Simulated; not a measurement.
Coupled-cluster diagnostics for the cluster In₂N₃⁻.

Geometry of the singlet (PBE0-D4/def2-SVPD):

Cartesian coordinates in Å:
```
In 0.219 -0.699 0.059
In -0.597 1.907 -0.162
N 0.807 -2.579 0.218
N -1.601 0.315 0.698
N 1.172 1.056 -0.814
```

In the def2 sets In takes a core potential; there is no spin–orbit coupling. Correlated methods freeze 11 core orbitals; core or outer-core shells of In are correlated, in sets that lack core-valence functions. Another isomer (quintet) lies 6.37 eV lower at PBE0-D4/def2-TZVPD; other spin states weren't run for this one.

Problem. Estimate the CCSD(T) correlation energy, the shares of MP2 and (T), T1 and the reference's ⟨S²⟩ for: charge -1, singlet, own geometry in def2-TZVPPD; and the rough time on 4 threads of Arm Neoverse V1 on a shared host.

Solution. 
```csv
state,basis,correlation (eV),MP2 share (%),(T) share (%),T1,⟨S²⟩ (pure),wall time,remarks
"charge -1, singlet, own geometry",def2-TZVPPD,-36.615,91.7,10.6,0.108,0.00 (0.00),12 min,"large T1 (0.108), restricted SCF unstable"
```
Customary marks for T1 are 0.02 (closed shells), 0.045 (open shells) and about 0.05 (3d metals). T1 exceeds 0.02 in 1 of 1 rows and 0.045 in 1; the higher it lies, the less the single-reference result can be trusted.
